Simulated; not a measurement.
Gas-phase electronic energies from the program, PBE0-D4/def2-TZVP geometries. CBS: MP2 limit from def2 TZ/QZ plus the TZ coupled-cluster correction, frozen cores. DFT in def2-TZVPP. HSE06 is defined as in plane-wave codes. Elements past krypton have def2 core potentials. For Ge, Sn outer-core shells are correlated without core-valence functions, which leaves a few kJ/mol of doubt a bond. Scalar relativity is left out up to krypton. One conformer a species, not always the lowest.

`[CH3][GeH]([F])[F]` + `[OH][Sn]([OH])([OH])[Cl]` → `[CH3][Ge]([OH])([F])[F]` + `[OH][SnH]([OH])[Cl]`  (redistribution)

Problem. Is it downhill or uphill in electronic energy at CCSD(T)/CBS, and by how much? (Best estimate.)

Solution. The program gave: Downhill: ΔE = -0.33 eV.

Problem. What do these levels give: revPBE-D4, BLYP-D4, ωB97M-V, r2SCAN, HSE06, BHLYP? (Estimate.)

Solution. The program gave: revPBE-D4 -0.32, BLYP-D4 -0.31, ωB97M-V -0.39, r2SCAN -0.37, HSE06 -0.38, BHLYP -0.41 eV.

Largest T1 diagnostic among the species: 0.014.

From r2SCAN to r2SCAN0 (25 % exact exchange), in def2-TZVPP and without D4, ΔE moves by −0.04 eV. At CCSD(T), def2-SVP lies −0.12 eV from the extrapolated value and def2-TZVPP −0.06 eV.

Wall times of runs on species here (7 to 9 atoms): revPBE-D4/def2-TZVPP single point (4 runs), 1.6 to 2.7 s each; CCSD(T)/def2-TZVPP single point (4 runs), 83 s to 2.6 min each. They ran on 2 to 4 threads of Arm Neoverse V2 (where recorded). Some hosts were shared, and the program was a development build.
